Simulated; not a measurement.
Calculated with an electronic-structure code (gas phase, PBE0-D4/def2-TZVP geometries, no zero-point term in ΔE). CBS: MP2 limit from def2 TZ/QZ plus the TZ coupled-cluster correction, frozen cores. One conformer a species, not always the lowest.

`[SiH3][Si]1(Cl)CN1` + `OC(F)Cl` → `FC([SiH3])Cl` + `O[Si]1(Cl)CN1`  (formal exchange of groups at the Si–Si bond)

`[SiH3][Si]1(Cl)CN1`:

Z-matrix (Å, degrees):
```
Si
Si 1 2.323
H 1 1.486 2 109.4
H 1 1.485 2 108.7 3 120.2
H 1 1.485 2 109.2 3 -119.8
Cl 2 2.061 1 110.6 3 64.6
C 2 1.831 1 129.4 3 -140.0
N 2 1.705 1 119.1 3 -79.7
H 7 1.087 2 125.4 1 -3.2
H 7 1.090 2 115.6 1 -154.6
H 8 1.008 2 130.0 1 131.3
```

`OC(F)Cl`:

Z-matrix (Å, degrees):
```
C
F 1 1.357
Cl 1 1.794 2 106.8
O 1 1.346 2 111.5 3 -123.2
H 1 1.088 2 109.3 3 116.1
H 4 0.965 1 109.3 2 64.5
```

`FC([SiH3])Cl`:

Cartesian coordinates in Å:
```
F -1.749 0.589 -0.549
C -0.403 0.766 -0.368
Si 0.367 -0.738 0.516
Cl 0.381 0.964 -1.956
H -0.259 1.714 0.155
H -0.311 -0.912 1.826
H 1.808 -0.455 0.718
H 0.167 -1.928 -0.342
```

`O[Si]1(Cl)CN1`:

Cartesian coordinates in Å:
```
O -1.299 0.545 -1.478
Si -0.032 0.065 -0.586
Cl 1.460 -0.514 -1.865
C -0.057 -0.607 1.093
N 0.300 0.855 0.841
H -1.261 0.371 -2.420
H -0.948 -0.744 1.702
H 0.764 -1.256 1.398
H 1.073 1.286 1.316
```

```csv
species,CCSD(T)/CBS(def2) energy (Eh)
`[SiH3][Si]1(Cl)CN1`,-1134.31612
`OC(F)Cl`,-673.99326
`FC([SiH3])Cl`,-889.08323
`O[Si]1(Cl)CN1`,-919.26735
```

(1) Work out ΔE.

Largest T1 diagnostic among the species: 0.012.

Answers

(1) ΔE = (-889.08323) + (-919.26735) − (-1134.31612) − (-673.99326) = -0.04120 Eh = -25.9 kcal/mol.

From PBE to PBE0 (25 % exact exchange), in def2-TZVPP and without D4, ΔE moves by −1.8 kcal/mol. In def2-TZVPP, CCSD(T) changes the Hartree–Fock value by +2.8 kcal/mol (the triples alone add +0.9 kcal/mol) and MP2 changes it by +0.7 kcal/mol.

Wall-clock times of runs on species here (6 to 11 atoms): PBE0-D4/def2-TZVPP single point (4 runs), 1.7 to 3.2 s each on 2 to 4 threads; PBE0-D4/def2-TZVP relaxation (4 runs), 13 to 34 s each on 2 to 4 threads; PBE0-D4/def2-TZVP vibrational analysis (2 runs), 47 to 90 s each on 2 threads; CCSD(T)/def2-TZVPP single point (4 runs), 29 to 97 s each on 2 to 4 threads. They ran on various AMD EPYC, Arm Neoverse and Intel Xeon processors. The hosts were shared, so the times are rough. The program was a development build.
